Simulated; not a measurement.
`CB[SiH2]Cl` → `BC` + `[SiH]Cl`  (silylene formation by 1,1-elimination)

Calculated with an electronic-structure code (gas phase, PBE0-D4/def2-TZVP geometries, no zero-point term in ΔE). CCSD(T)/CBS adds triple-zeta CCSD(T) − MP2 to the extrapolated MP2 energy (def2 sets, frozen cores). This one scheme is used for every species. DFT in def2-TZVPP. HSE06 is defined as in plane-wave codes. Each species was taken in one conformer, which may not be the lowest.

(1) Is it downhill or uphill in electronic energy at CCSD(T)/CBS, and by how much? (An estimate is asked.)

(2) What do these levels give: B97M-V, ωB97X-V, PBE, PBE0, r2SCANh, r2SCAN0, HSE06, MP2/def2-SVP, CCSD/def2-SVP, CCSD(T)/def2-SVP, SCS-MP2/def2-QZVPP, HF/CBS(def2)? (An estimate is asked.)

Largest T1 diagnostic among the species: 0.013.

Answers

(1) Computed: Uphill: ΔE = +1.85 eV.

(2) Computed: B97M-V 1.86, ωB97X-V 1.97, PBE 1.81, PBE0 1.92, r2SCANh 2.02, r2SCAN0 2.04, HSE06 1.92, MP2/def2-SVP 1.88, CCSD/def2-SVP 1.71, CCSD(T)/def2-SVP 1.73, SCS-MP2/def2-QZVPP 1.85, HF/CBS(def2) 1.66 eV.

From PBE to PBE0 (25 % exact exchange), in def2-TZVPP and without D4, ΔE moves by +0.11 eV. At CCSD(T), def2-SVP lies −0.12 eV from the extrapolated value and def2-TZVPP −0.05 eV. The D4 term adds +0.13 eV with B3LYP and +0.07 eV with PBE0; it sums over pairs of atoms, weighted by their polarisabilities, and B3LYP, whose exchange is more repulsive, gets the larger term.

B3LYP here is the variant with VWN-RPA as its local correlation; programs differ in this.

Wall times of runs on species here (3 to 10 atoms): CCSD(T)/def2-SVP single point (3 runs), 0.55 to 4 s each; PBE0-D4/def2-TZVP vibrational analysis (3 runs), 11 s to 3 min each. They ran on 2 threads of Arm Neoverse V1 (where recorded). Some hosts were shared, and the program was a development build.
